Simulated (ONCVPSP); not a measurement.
## Building the ONCV potential for erbium (LDA (Perdew-Wang 92), scalar-relativistic).

The input file (ONCVPSP 4.0.1):

```
# ATOM AND REFERENCE CONFIGURATION
# atsym  z   nc   nv     iexc    psfile
  Er 68.00    8    5  -001012      upf
#
#   n    l    f
    1    0    2.00
    2    0    2.00
    2    1    6.00
    3    0    2.00
    3    1    6.00
    3    2   10.00
    4    0    2.00
    4    1    6.00
    4    2   10.00
    4    3   12.00
    5    0    2.00
    5    1    6.00
    6    0    2.00
#
# PSEUDOPOTENTIAL AND OPTIMIZATION
# lmax
    3
#
#   l,   rc,      ep,       ncon, nbas, qcut
    0    2.25    0.00    5    9    5.40
    1    1.40    0.00    4    7    5.10
    2    0.60    0.00    4    8   19.00
    3    1.20    0.00    3    7   12.80
#
# LOCAL POTENTIAL
# lloc, lpopt,  rc(5),   dvloc0
    4    4    0.40    6.00
#
# VANDERBILT-KLEINMAN-BYLANDER PROJECTORs
# l, nproj, debl
    0    2    2.00
    1    2    1.50
    2    2    0.60
    3    2    3.00
#
# MODEL CORE CHARGE
# icmod, fcfact, rcfact
    2    0.30    0.85
#
# LOG DERIVATIVE ANALYSIS
# epsh1, epsh2, depsh
   -8.00    5.00    0.04
#
# OUTPUT GRID
# rlmax, drl
    6.00    0.01
#
# TEST CONFIGURATIONS
# ncnf
    4
# nvcnf
#   n    l    f
    5
    4    2   10.00
    4    3   12.00
    5    0    2.00
    5    1    6.00
    6    0    1.00
#
    5
    4    2   10.00
    4    3   12.00
    5    0    2.00
    5    1    6.00
    6    0    0.00
#
    5
    4    2   10.00
    4    3   11.00
    5    0    2.00
    5    1    6.00
    6    0    0.00
#
    6
    4    2   10.00
    4    3   11.00
    5    0    2.00
    5    1    6.00
    6    0    1.00
    5    2    1.00
#
```

Command:

```bash
oncvpsp.x < Er.dat > Er.out
```

Output (shortened: citation, most of the input echo, consistency checks and plot data are left out):

```
ONCVPSP  (Optimized Norm-Conservinng Vanderbilt PSeudopotential)
scalar-relativistic version 4.0.1

#   n    l    f        energy (Ha)
    1    0    2.00    -2.1066722E+03
    2    0    2.00    -3.5395307E+02
    2    1    6.00    -3.1317693E+02
    3    0    2.00    -7.9286826E+01
    3    1    6.00    -6.6884734E+01
    3    2   10.00    -5.1333518E+01
    4    0    2.00    -1.5617648E+01
    4    1    6.00    -1.1536801E+01
    4    2   10.00    -6.0710652E+00
    4    3   12.00    -1.2341987E-01
    5    0    2.00    -1.9118732E+00
    5    1    6.00    -9.7495347E-01
    6    0    2.00    -1.4648101E-01

Reference configufation results
  iterations    37
  all-electron total energy (Ha)   -1.30781108D+04

Begin loop to  construct optimized pseudo wave functions
and semi-local pseudopoentials for all angular momenta

Calculating optimized projector #   1

 for l=   0

    Fraction of norm inside rc  0.976255
    Optimizing pswf for qcut=   5.40 a_B^-1,  ecut=  14.59 Ha
    Residual kinetic energy error=  2.49D-05 Ha

    Energy error per electron        Cutoff
         Ha          eV             Ha
         0.01000     0.27211        6.99
         0.00100     0.02721       10.68
         0.00010     0.00272       13.24
         0.00001     0.00027       27.40

Calculating optimized projector #   2

 for l=   0

    Fraction of norm inside rc  0.080395
    Optimizing pswf for qcut=   5.40 a_B^-1,  ecut=  14.59 Ha
    Residual kinetic energy error=  1.71D-05 Ha

    Energy error per electron        Cutoff
         Ha          eV             Ha
         0.01000     0.27211        2.87
         0.00100     0.02721        9.50
         0.00010     0.00272       12.64
         0.00001     0.00027       17.29

   Wellstate for l =  1  n =  6
     eigenvalue =   0.5250
     asymptotic potential =   1.0250
     half-point radius =  3.3495

Calculating optimized projector #   1

 for l=   1

    Fraction of norm inside rc  0.478911
    Optimizing pswf for qcut=   5.09 a_B^-1,  ecut=  12.97 Ha
    Residual kinetic energy error=  1.38D-02 Ha

    Energy error per electron        Cutoff
         Ha          eV             Ha
         0.01000     0.27211       14.53
         0.00100     0.02721       61.32
         0.00010     0.00272       74.92
         0.00001     0.00027       99.78

Calculating optimized projector #   2

 for l=   1

    Fraction of norm inside rc  0.106523
    Optimizing pswf for qcut=   5.09 a_B^-1,  ecut=  12.97 Ha
    Residual kinetic energy error=  6.11D-03 Ha

    Energy error per electron        Cutoff
         Ha          eV             Ha
         0.01000     0.27211       10.24
         0.00100     0.02721       29.37
         0.00010     0.00272       85.11
         0.00001     0.00027      106.85

WARNING wellstate: negative energy specified for n= 5 l=  2
WARNING scattering state with energy  0.25000000
WARNING will be used for the first projector

   Wellstate for l =  2  n =  5
     eigenvalue =   0.2500
     asymptotic potential =   0.7500
     half-point radius =  2.5577

Calculating optimized projector #   1

 for l=   2

    Fraction of norm inside rc  0.571667
    Optimizing pswf for qcut=  19.01 a_B^-1,  ecut= 180.71 Ha
    Residual kinetic energy error=  5.20D-06 Ha

    Energy error per electron        Cutoff
         Ha          eV             Ha
         0.01000     0.27211      113.09
         0.00100     0.02721      136.40
         0.00010     0.00272      157.09
         0.00001     0.00027      175.20

Calculating optimized projector #   2

 for l=   2

    Fraction of norm inside rc  0.031664
    Optimizing pswf for qcut=  19.01 a_B^-1,  ecut= 180.71 Ha
    Residual kinetic energy error=  5.89D-05 Ha

    Energy error per electron        Cutoff
         Ha          eV             Ha
         0.01000     0.27211       89.02
         0.00100     0.02721      121.45
         0.00010     0.00272      164.75
         0.00001     0.00027      718.64

   Wellstate for l =  3  n =  6
     eigenvalue =   2.8766
     asymptotic potential =   3.3766
     half-point radius =  3.0977

Calculating optimized projector #   1

 for l=   3

    Fraction of norm inside rc  0.830871
    Optimizing pswf for qcut=  12.80 a_B^-1,  ecut=  81.96 Ha
    Residual kinetic energy error=  1.90D-04 Ha

    Energy error per electron        Cutoff
         Ha          eV             Ha
         0.01000     0.27211       67.14
         0.00100     0.02721       75.29
         0.00010     0.00272      144.62

Calculating optimized projector #   2

 for l=   3

    Fraction of norm inside rc  0.062876
    Optimizing pswf for qcut=  12.80 a_B^-1,  ecut=  81.96 Ha
    Residual kinetic energy error=  2.54D-04 Ha

    Energy error per electron        Cutoff
         Ha          eV             Ha
         0.01000     0.27211       65.96
         0.00100     0.02721       76.12
         0.00010     0.00272      104.41
         0.00001     0.00027      213.94

Construct Vanderbilt / Kleinmman-Bylander projectors

B matrix Hermiticity error, ll=   0
   1   2    1.5267E-04

  Orthonormal projector coefficients  3.9235E+01  1.2501E+00

B matrix Hermiticity error, ll=   1
   1   2    1.9182E-04

  Orthonormal projector coefficients  2.7017E+01  3.1168E+00

B matrix Hermiticity error, ll=   2
   1   2    2.1094E-03

  Orthonormal projector coefficients  2.6587E+01  5.4038E+00

B matrix Hermiticity error, ll=   3
   1   2   -6.1607E-04

  Orthonormal projector coefficients -1.9712E+01 -8.8105E+00

Model core correction analysis
  based on d2Exc/dn_idn_j

d2excae - all-electron derivatives

   -3.053518D-02   -2.157925D-02   -6.797387D-03   -4.230342D-03
   -4.728521D-04
   -2.157929D-02   -1.893492D-02   -1.177653D-02   -8.998686D-03
   -1.303298D-03
   -6.797351D-03   -1.177638D-02   -2.349186D-02   -2.072777D-02
   -1.658800D-03
   -4.230331D-03   -8.998548D-03   -2.072774D-02   -2.121067D-02
   -3.318710D-03
   -4.728536D-04   -1.303067D-03   -1.658733D-03   -3.318235D-03
   -2.508622D-02

d2excps - pseudofunction derivatives with no core correction

   -4.809063D-02   -2.590516D-02   -1.256477D-02   -4.572522D-03
   -8.876489D-04
   -2.590529D-02   -2.568837D-02   -1.586439D-02   -1.058705D-02
   -1.556801D-03
   -1.256488D-02   -1.586436D-02   -1.984305D-02   -1.888521D-02
   -1.508201D-03
   -4.572526D-03   -1.058693D-02   -1.888506D-02   -2.156500D-02
   -3.206644D-03
   -8.876608D-04   -1.556574D-03   -1.508128D-03   -3.206167D-03
   -2.507969D-02

rms 2nd derivative error    4.548552E-03

amplitude prefactor, scale prefactor
    2.4567    1.8530

d2excps - pseudofunction derivatives with core correction

   -3.312379D-02   -2.059359D-02   -9.829457D-03   -4.045066D-03
   -6.740112D-04
   -2.059359D-02   -2.214358D-02   -1.450347D-02   -1.014839D-02
   -1.455438D-03
   -9.829458D-03   -1.450341D-02   -1.903792D-02   -1.867346D-02
   -1.447537D-03
   -4.045053D-03   -1.014826D-02   -1.867330D-02   -2.147228D-02
   -3.192150D-03
   -6.740139D-04   -1.455209D-03   -1.447462D-03   -3.191673D-03
   -2.507505D-02

rms 2nd derivative error    1.827649E-03

Pseudoatom total energy -532.098361

Diagnostic tests using Vanderbilt-Kleinman-Bylander pseudopotentials
  1 or more projectors used as specified by nproj input data

   l    rcore       rmatch      e in        delta e   norm test  slope test

   0   2.2562976   2.3248036  -1.9118732  -0.0000014   1.0000547   1.0000420
   0   2.2562976   2.3248036  -0.1464810   0.0000010   1.0000153   1.0000101

   1   1.4065523   1.4492583  -0.9749535  -0.0000094   1.0001121   1.0001479
   1   1.4065523   1.4492583   0.5250465   0.0000053   1.0003334   1.0003334

   2   0.6015097   0.6197728  -6.0710652   0.0000979   1.0006143   1.0008236
   2   0.6015097   0.6197728   0.2500000   0.0006054   1.0013935   1.0013935

   3   1.2039498   1.2405044  -0.1234199  -0.0001826   1.0002072   1.0000315
   3   1.2039498   1.2405044   2.8765801  -0.0002542   1.0007361   1.0007361

 Testing for bound ghosts
   n   l    E NL Schr. Eq   E Basis Diag.   E Cutoff

       0                      -43.547755     69.05  WARNING - GHOST(-)
   1   0       -1.911875       -1.911747     69.05
       0                       -1.184764     69.05  WARNING - GHOST(-)
   2   0       -0.146480       -0.124082     69.05

       1                      -24.325419    111.90  WARNING - GHOST(-)
   2   1       -0.974963       -0.972633    111.90

   3   2       -6.070967       -6.065242    951.14

   4   3       -0.123603       -0.119640    204.51

 Testing for highly-localized positive-energy ghosts
       l    <radius>/rc     E Basis Diag.   E Cutoff

Test configuration 0

   n   l     f        eae           eps        diff
   1   0  2.0000-2106.67215699
   2   0  2.0000 -353.95307264
   2   1  6.0000 -313.17693370
   3   0  2.0000  -79.28682580
   3   1  6.0000  -66.88473359
   3   2 10.0000  -51.33351785
   4   0  2.0000  -15.61764808
   4   1  6.0000  -11.53680120
   4   2 10.0000   -6.07106520   -6.07096734    9.79D-05
   4   3 12.0000   -0.12341987   -0.12360251   -1.83D-04
   5   0  2.0000   -1.91187319   -1.91187461   -1.42D-06
   5   1  6.0000   -0.97495347   -0.97496291   -9.44D-06
   6   0  2.0000   -0.14648101   -0.14648002    9.93D-07

    Total energies and differences
      AE_ref= -1.30781108D+04  AE_tst= -1.30781108D+04  dif=  0.00D+00
      PS_ref= -5.32098361D+02  PS_tst= -5.32098361D+02  dif= -8.19D-12
      PSP excitation error=  8.19D-12

Test configuration 1

   n   l     f        eae           eps        diff
   1   0  2.0000-2106.91793409
   2   0  2.0000 -354.19782326
   2   1  6.0000 -313.42182223
   3   0  2.0000  -79.53020368
   3   1  6.0000  -67.12813921
   3   2 10.0000  -51.57705391
   4   0  2.0000  -15.86161857
   4   1  6.0000  -11.78098718
   4   2 10.0000   -6.31555633   -6.31647195   -9.16D-04
   4   3 12.0000   -0.36842163   -0.36919961   -7.78D-04
   5   0  2.0000   -2.15957335   -2.15900028    5.73D-04
   5   1  6.0000   -1.22185042   -1.22155866    2.92D-04
   6   0  1.0000   -0.34292440   -0.34285166    7.27D-05

    Total energies and differences
      AE_ref= -1.30781108D+04  AE_tst= -1.30778674D+04  dif=  2.43D-01
      PS_ref= -5.32098361D+02  PS_tst= -5.31855786D+02  dif=  2.43D-01
      PSP excitation error=  7.79D-04

Test configuration 2

   n   l     f        eae           eps        diff
   1   0  2.0000-2107.20402776
   2   0  2.0000 -354.48193810
   2   1  6.0000 -313.70614501
   3   0  2.0000  -79.81203912
   3   1  6.0000  -67.41001563
   3   2 10.0000  -51.85913983
   4   0  2.0000  -16.14437026
   4   1  6.0000  -12.06407169
   4   2 10.0000   -6.59910254   -6.60195484   -2.85D-03
   4   3 12.0000   -0.65246915   -0.65437820   -1.91D-03
   5   0  2.0000   -2.44743578   -2.44610518    1.33D-03
   5   1  6.0000   -1.50755623   -1.50683439    7.22D-04

    Total energies and differences
      AE_ref= -1.30781108D+04  AE_tst= -1.30774203D+04  dif=  6.90D-01
      PS_ref= -5.32098361D+02  PS_tst= -5.31408832D+02  dif=  6.90D-01
      PSP excitation error=  9.07D-04

Test configuration 3

psatom: WARNING lschvkbb convergence error n,l,iter=   4   3   3
ea(ii),et,emin,emax -1.236025E-01 -1.359628E-01 -1.359628E-01 -1.359628E-01
run_config: WARNING for fully non-local PS atom, stg. 1
 WARNING no output for configuration 4

Test configuration 4

psatom: WARNING lschvkbb convergence error n,l,iter=   4   3   3
ea(ii),et,emin,emax -1.236025E-01 -1.359628E-01 -1.359628E-01 -1.359628E-01
run_config: WARNING for fully non-local PS atom, stg. 1
 WARNING no output for configuration 5
```

Note: ghosts flagged at negative energy: s at -1185.0 eV, s at -32.2 eV, p at -661.9 eV; no localised positive-energy state flagged. A true bound ghost makes a file unfit for plane-wave use.

The run took about 9.8 s on one core of a shared server CPU.
